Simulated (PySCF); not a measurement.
PySCF job for In2(mu-Cl)2(Me)4 (C4H12Cl2In2), SMILES [CH3][In]([Cl])[CH3].[CH3][In]([Cl])[CH3] (of the two monomers; the molecule is their bridged dimer), neutral, multiplicity 1, TDA-CAM-B3LYP/def2-SVP. Geometry: PBE0-D3(BJ)/def2-SVP. The isomer is the one that the SMILES or the coordinates give; other isomers of the formula were not compared. The def2 effective core potentials stand for the cores of In; spin–orbit coupling is left out.

```python
import numpy as np
from pyscf import gto, scf, dft, tdscf

mol = gto.M(
    atom='''
    In    1.86416301   -0.03717919    0.04215008
    In   -1.86440586    0.03709947    0.02323558
    Cl    0.03821137    1.79093139   -0.24346557
    C     2.16037613   -0.06991862    2.16425509
    H     2.26201795   -1.10946446    2.50653531
    H     1.28018805    0.38347947    2.64059984
    H     3.05787982    0.49524040    2.45210611
    C     2.84212332   -0.03740107   -1.86264852
    H     3.83767929   -0.49912356   -1.80572552
    H     2.94112801    0.99750893   -2.21939040
    H     2.21753459   -0.60316635   -2.56745626
    Cl   -0.03589903   -1.79020405   -0.24926975
    C    -2.18240283    0.06376884    2.14233868
    H    -3.09291545   -0.48626742    2.41841454
    H    -2.26838398    1.10347800    2.48846433
    H    -1.31535276   -0.40782682    2.62514745
    C    -2.82267012    0.04263667   -1.89123176
    H    -3.02475239   -0.99185850   -2.20302591
    H    -2.14017517    0.51052374   -2.61378635
    H    -3.76681765    0.60450270   -1.86556073
    ''',
    basis='def2-SVP',
    ecp={'In': 'def2-svp'},
    charge=0,
    spin=0,
    max_memory=1600,
    verbose=4,
)
mf = dft.RKS(mol, xc='cam-b3lyp').density_fit(auxbasis='def2-universal-jkfit')
mf.grids.level = 3
mf.conv_tol = 1e-9
mf.max_cycle = 100
mf.kernel()
mf.grids = dft.Grids(mol).set(level=1).build(with_non0tab=True)  # coarser grid for the response kernel
td = tdscf.TDA(mf)
td.singlet = True
td.nstates = 6
td.conv_tol = 1e-4
td.positive_eig_threshold = 1e-6
td.kernel(x0=td.get_init_guess(mf, 11))
td.analyze()
tt = tdscf.TDA(mf)
tt.singlet = False
tt.nstates = 2
tt.conv_tol = 1e-4
tt.positive_eig_threshold = 1e-6
tt.kernel(x0=tt.get_init_guess(mf, 7))
tt.analyze(verbose=3)
```

It prints:

```
PySCF version 2.14.0

[INPUT] verbose = 4
[INPUT] num. atoms = 20
[INPUT] num. electrons = 112
[INPUT] charge = 0
[INPUT] spin (= nelec alpha-beta = 2S) = 0
[INPUT] symmetry False subgroup None
[INPUT] Mole.unit = angstrom
[INPUT] Symbol           X                Y                Z      unit          X                Y                Z       unit  Magmom
[INPUT]  1 In     1.864163010000  -0.037179190000   0.042150080000 AA    3.522757540445  -0.070258486633   0.079652107329 Bohr   0.0
[INPUT]  2 In    -1.864405860000   0.037099470000   0.023235580000 AA   -3.523216460434   0.070107837667   0.043908882545 Bohr   0.0
[INPUT]  3 Cl     0.038211370000   1.790931390000  -0.243465570000 AA    0.072209024144   3.384369834987  -0.460083248061 Bohr   0.0
[INPUT]  4 C      2.160376130000  -0.069918620000   2.164255090000 AA    4.082519211748  -0.132127042808   4.089849383796 Bohr   0.0
[INPUT]  5 H      2.262017950000  -1.109464460000   2.506535310000 AA    4.274594414350  -2.096583974338   4.736665257452 Bohr   0.0
[INPUT]  6 H      1.280188050000   0.383479470000   2.640599840000 AA    2.419204802441   0.724671172693   4.990010502170 Bohr   0.0
[INPUT]  7 H      3.057879820000   0.495240400000   2.452106110000 AA    5.778555381634   0.935868721820   4.633808976273 Bohr   0.0
[INPUT]  8 C      2.842123320000  -0.037401070000  -1.862648520000 AA    5.370834687040  -0.070677779066  -3.519895569126 Bohr   0.0
[INPUT]  9 H      3.837679290000  -0.499123560000  -1.805725520000 AA    7.252162812015  -0.943206830718  -3.412326688938 Bohr   0.0
[INPUT] 10 H      2.941128010000   0.997508930000  -2.219390400000 AA    5.557926436187   1.885018684508  -4.194040019489 Bohr   0.0
[INPUT] 11 H      2.217534590000  -0.603166350000  -2.567456260000 AA    4.190533046850  -1.139819209054  -4.851789168200 Bohr   0.0
[INPUT] 12 Cl    -0.035899030000  -1.790204050000  -0.249269750000 AA   -0.067839334838  -3.382995361587  -0.471051558639 Bohr   0.0
[INPUT] 13 C     -2.182402830000   0.063768840000   2.142338680000 AA   -4.124143642176   0.120505642881   4.048433371262 Bohr   0.0
[INPUT] 14 H     -3.092915450000  -0.486267420000   2.418414540000 AA   -5.844763126936  -0.918912247099   4.570141136266 Bohr   0.0
[INPUT] 15 H     -2.268383980000   1.103478000000   2.488464330000 AA   -4.286624467551   2.085271204483   4.702516054449 Bohr   0.0
[INPUT] 16 H     -1.315352760000  -0.407826820000   2.625147450000 AA   -2.485656473591  -0.770680996052   4.960809717100 Bohr   0.0
[INPUT] 17 C     -2.822670120000   0.042636670000  -1.891231760000 AA   -5.334073466793   0.080571629163  -3.573910064479 Bohr   0.0
[INPUT] 18 H     -3.024752390000  -0.991858500000  -2.203025910000 AA   -5.715953611724  -1.874340919322  -4.163115615221 Bohr   0.0
[INPUT] 19 H     -2.140175170000   0.510523740000  -2.613786350000 AA   -4.044344929894   0.964750048689  -4.939340349627 Bohr   0.0
[INPUT] 20 H     -3.766817650000   0.604502700000  -1.865560730000 AA   -7.118253719678   1.142344544560  -3.525398848444 Bohr   0.0

nuclear repulsion = 909.123076016185
number of shells = 96
number of NR pGTOs = 374
number of NR cGTOs = 204
basis = def2-SVP
ecp = {'In': 'def2-svp'}


[settings echo left out]
init E= -1416.99262523119
  HOMO = -0.86173224195493  LUMO = -0.684499019139461  gap/eV = 4.82276
cycle= 1 E= -1458.05375607414  delta_E= -41.1  |g|= 2.72  |ddm|= 17.9
  HOMO = -0.0598234659713057  LUMO = 0.106707710820774  gap/eV = 4.53154
cycle= 2 E= -1458.46913574206  delta_E= -0.415  |g|= 2.76  |ddm|= 8.55
  HOMO = -0.283450273054524  LUMO = 0.0511003035307594  gap/eV = 9.10358
cycle= 3 E= -1459.91231691901  delta_E= -1.44  |g|= 0.131  |ddm|= 3.03
  HOMO = -0.325563007308227  LUMO = 0.0201043973318545  gap/eV = 9.40609
cycle= 4 E= -1459.91643339981  delta_E= -0.00412  |g|= 0.0633  |ddm|= 0.293
  HOMO = -0.317002680805148  LUMO = 0.0254710162835227  gap/eV = 9.31918
cycle= 5 E= -1459.91741897454  delta_E= -0.000986  |g|= 0.0152  |ddm|= 0.0825
  HOMO = -0.317924413725523  LUMO = 0.0259858927598522  gap/eV = 9.35828
cycle= 6 E= -1459.91748615237  delta_E= -6.72e-05  |g|= 0.00466  |ddm|= 0.022
  HOMO = -0.317982651654087  LUMO = 0.025853629307142  gap/eV = 9.35626
cycle= 7 E= -1459.9174923811  delta_E= -6.23e-06  |g|= 0.0015  |ddm|= 0.00712
  HOMO = -0.317999525654791  LUMO = 0.0258140376620262  gap/eV = 9.35564
cycle= 8 E= -1459.91749304661  delta_E= -6.66e-07  |g|= 0.000281  |ddm|= 0.00222
  HOMO = -0.31802359482806  LUMO = 0.0258045650147006  gap/eV = 9.35604
cycle= 9 E= -1459.91749307146  delta_E= -2.48e-08  |g|= 0.000126  |ddm|= 0.000543
  HOMO = -0.318020199684933  LUMO = 0.0258013391102802  gap/eV = 9.35586
cycle= 10 E= -1459.91749307612  delta_E= -4.66e-09  |g|= 2e-05  |ddm|= 0.000175
  HOMO = -0.318020311244055  LUMO = 0.0258025145884893  gap/eV = 9.35590
cycle= 11 E= -1459.91749307627  delta_E= -1.53e-10  |g|= 5.65e-06  |ddm|= 4.04e-05
  HOMO = -0.318020510480759  LUMO = 0.0258023144923637  gap/eV = 9.35590
Extra cycle  E= -1459.91749307628  delta_E= -5.46e-12  |g|= 2.92e-06  |ddm|= 1.16e-05
converged SCF energy = -1459.91749307628
tot grids = 79192
Overwritten attributes  positive_eig_threshold  of <class 'pyscf.tdscf.rks.TDA'>


******** <class 'pyscf.tdscf.rks.TDA'> for <class 'pyscf.df.df_jk.DFRKS'> ********
nstates = 6 singlet
deg_eia_thresh = 1.000e-03
wfnsym = None
conv_tol = 0.0001
eigh lindep = 1e-12
eigh level_shift = 0
eigh max_cycle = 100


Excitation energies (eV)
[6.35435868 6.60396464 6.99314969 7.05837565 7.06516087 7.25125569]

** Singlet excitation energies and oscillator strengths **
Excited State   1:      6.35436 eV    195.12 nm  f=0.0002
      55 -> 62       -0.23036
      56 -> 57       -0.65953
Excited State   2:      6.60396 eV    187.74 nm  f=0.0001
      55 -> 57       -0.62406
      56 -> 62       -0.31685
Excited State   3:      6.99315 eV    177.29 nm  f=0.0056
      55 -> 58       -0.27405
      55 -> 60       -0.30299
      56 -> 59        0.49565
      56 -> 61        0.26129
Excited State   4:      7.05838 eV    175.66 nm  f=0.0088
      49 -> 58        0.11005
      51 -> 62        0.10057
      54 -> 57        0.63797
      55 -> 59        0.13175
      56 -> 60       -0.16342
Excited State   5:      7.06516 eV    175.49 nm  f=0.0822
      53 -> 57        0.10644
      54 -> 57       -0.22549
      55 -> 59        0.37527
      55 -> 61        0.20034
      56 -> 58       -0.14197
      56 -> 60       -0.45878
Excited State   6:      7.25126 eV    170.98 nm  f=0.6311
      50 -> 58       -0.12153
      52 -> 57        0.11078
      53 -> 57       -0.28309
      55 -> 59        0.12521
      56 -> 58       -0.55896
      56 -> 60        0.18300

** Transition electric dipole moments (AU) **
state          X           Y           Z        Dip. S.      Osc.
  1        -0.0195      0.0310     -0.0003      0.0013      0.0002
  2        -0.0004      0.0038      0.0197      0.0004      0.0001
  3        -0.1811     -0.0039     -0.0021      0.0328      0.0056
  4         0.0009     -0.0014     -0.2255      0.0509      0.0088
  5         0.0019      0.0018     -0.6892      0.4749      0.0822
  6         0.0041      0.0026     -1.8847      3.5522      0.6311

WARN: ECP detected. Skipping calculation of transition velocity and magnetic dipole moments, which have not yet been implemented.



******** <class 'pyscf.tdscf.rks.TDA'> for <class 'pyscf.df.df_jk.DFRKS'> ********
nstates = 2 triplet
deg_eia_thresh = 1.000e-03
wfnsym = None
conv_tol = 0.0001
eigh lindep = 1e-12
eigh level_shift = 0
eigh max_cycle = 100


Excitation energies (eV)
[5.66824109 5.71016926]

** Triplet excitation energies and oscillator strengths **
Excited State   1:      5.66824 eV    218.73 nm  f=0.0000
Excited State   2:      5.71017 eV    217.13 nm  f=0.0000
```

The run converged.
